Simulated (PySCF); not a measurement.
## Structure from 2D NMR

Compound of formula C5H11FSi. Correlations simulated from computed shifts and the bond graph:

HSQC (one-bond C–H):
```tsv
δH	δC
6.51	132.7
6.27	150.6
5.26	87.4
0.19	-2.0
```

COSY cross peaks (H two or three bonds apart, from the bond graph; peaks can be absent where the dihedral angle is near 90°):
```tsv
δH	δH
6.51	6.27
6.51	4.57
6.27	5.26
4.57	0.19
```

HMBC (two and three bonds, from the bond graph):
```tsv
δH	δC
6.51	150.6, 87.4, -2.0
6.27	132.7, 87.4
5.26	150.6, 132.7
4.57	150.6, 132.7, -2.0
0.19	132.7, -2.0
```

PySCF calculation with σ from GIAO-PBE0/pcSseg-1 and GFN2-xTB geometry; non-relativistic, rapidly exchanging positions averaged, single conformer, gas phase.

Chemical shifts δ = σref − σ; TMS for ¹H and ¹³C, all at this level.

Exchangeable hydrogens are left out of these lists.

Work out the connectivity.

Answers

SMILES C[SiH](C)/C=C/CF.

Numbering as in the mapped SMILES `[CH3:1][SiH:2]([CH3:3])/[CH:4]=[CH:5]/[CH2:6][F:7]` (H(Xn): hydrogen on atom n).

- δC 150.6 is C5, an alkene CH (δH 6.27).
- δC 132.7 is C4, an alkene CH (δH 6.51).
- δC 87.4 is C6, an allylic sp3 CH2 bonded to F (δH 5.26).
- δC -2.0 is C1/C3, a methyl carbon bonded to Si (δH 0.19).
- COSY links 6.51–6.27, 6.51–4.57, 6.27–5.26, 4.57–0.19.

This is the structure that produced the data.

Shifts are as computed. Against solution values, carbons near 30 ppm lie about +3 ppm off and those near 130 ppm about +5 ppm. Of 1309 compounds with measured shifts, 239 miss one by over three times the rms of a fit or turn the order of signals round; such compounds aren't used in these exercises.

Timing: the PBE0/pcSseg-1 NMR shielding run behind this (18 atoms in its input) needed 62 s of wall time on one thread of Arm Neoverse N1, with a peak memory of 0.87 GiB. The host was shared, so the time is rough.
